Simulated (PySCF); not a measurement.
C5H14NSi (doublet state).
Z-matrix (Å and degrees, GFN2-xTB geometry), rows numbered from 1:
```
C 
C   1  1.5264
C   2  1.5280  1  110.07
C   2  1.5278  1  110.48  3   121.65
C   2  1.5614  1  109.23  3  -118.91
N   5  1.3843  2  112.33  1    54.45
Si  6  1.6824  5  135.10  2   124.98
H   1  1.0878  2  110.37  3   -57.56
H   1  1.0877  2  110.74  3  -177.76
H   1  1.0866  2  109.75  3    62.58
H   3  1.0870  2  109.94  1   -60.72
H   3  1.0883  2  110.24  1    59.33
H   3  1.0882  2  110.80  1   179.36
H   4  1.0882  2  110.83  1   178.72
H   4  1.0880  2  110.02  1   -61.60
H   4  1.0880  2  111.00  1    58.23
H   5  1.1022  2  108.90  1  -178.45
H   5  1.1017  2  105.98  1   -62.78
H   7  1.4704  6  105.45  5  -120.08
H   7  1.4678  6  105.29  5   123.94
H   7  1.4710  6  117.12  5     1.74
```

The hyperfine couplings belong to this conformer and change with its torsions.

As a line formula: `CC(C)(C)C[N][SiH3]` [radical].

Method used: UKS B3LYP, pcH-1 on C H N Si, non-relativistic, mean-field spin-orbit, GIAO in PySCF 2.14.0. Isolated species at its GFN2-xTB geometry (one conformer only). The geometry wasn't refined by DFT: couplings that depend on bond lengths, twists or pyramidal angles can differ widely from those at the functional's own minimum. The SCF solution wasn't tested for stability.

Problem. The isotropic 13C couplings, averaged over equivalent nuclei, are +43.0, -33.9, -2.4 MHz. Assign them to C1/C3/C4; C2; C5.

Solution. 
```json
{"site": "C1/C3/C4", "a_iso (MHz)": "-2.4", "ρ(0) (bohr⁻³)": "-0.0021", "position": "3 bonds from N6", "distance from N6 (Å)": "3.20", "spin population": "0.00", "largest |T| (MHz)": "1.4"}
{"site": "C2", "a_iso (MHz)": "+43.0", "ρ(0) (bohr⁻³)": "+0.0382", "position": "2 bonds from N6", "distance from N6 (Å)": "2.45", "spin population": "+0.06", "largest |T| (MHz)": "14.1"}
{"site": "C5", "a_iso (MHz)": "-33.9", "ρ(0) (bohr⁻³)": "-0.0302", "position": "1 bond from N6", "distance from N6 (Å)": "1.38", "spin population": "-0.07", "largest |T| (MHz)": "5.0"}
```

Problem. The isotropic 1H couplings, averaged over equivalent nuclei, are +92.7, +60.9, +1.2 MHz. Assign them to H8 (×9); H17/H18; H19/H20/H21.

Solution. 
| site | a_iso (MHz) | ρ(0) (bohr⁻³) | position | distance from N6 (Å) | bound to | spin population there | largest \|T\| (MHz) |
| --- | --- | --- | --- | --- | --- | --- | --- |
| H8 (×9) | +1.2 | +0.0003 | 4 bonds from N6 | 3.58 | C1/C3/C4 | 0.00 | 4.0 |
| H17/H18 | +92.7 | +0.0207 | 2 bonds from N6 | 2.05 | C5 | -0.07 | 9.8 |
| H19/H20/H21 | +60.9 | +0.0136 | 2 bonds from N6 | 2.57 | Si7 | -0.05 | 6.0 |

ρ(0) is the spin density at the nucleus and T the dipolar tensor; a_iso includes a spin–orbit part; entries for several nuclei are means. Largest spin populations (Mulliken): N6 (+0.87), H18 (+0.08) and C5 (-0.07). N6 is the only atom above +0.15. The positive populations add up to 1.13 and the negative ones to -0.13, together 2S = 1.

Nuclei that the bonding pattern makes equivalent are averaged, as if the motion that swaps them (rotation, inversion, ring flip) were fast. The three 1H nuclei of mean +60.9 MHz run from -5.8 to 95.5 MHz in the frozen geometry. The nine 1H nuclei of mean +1.2 MHz run from -0.3 to 5.5 MHz in the frozen geometry. The 1H value of +92.7 MHz is a mean of couplings from 2.8 to 182.5 MHz in this one geometry, not an average over conformers.

The PySCF run behind this (21 atoms in its input) took 1.8 min of wall time on one thread of Arm Neoverse V2, with a peak memory of 1.1 GiB. The host was shared, so the time is rough.
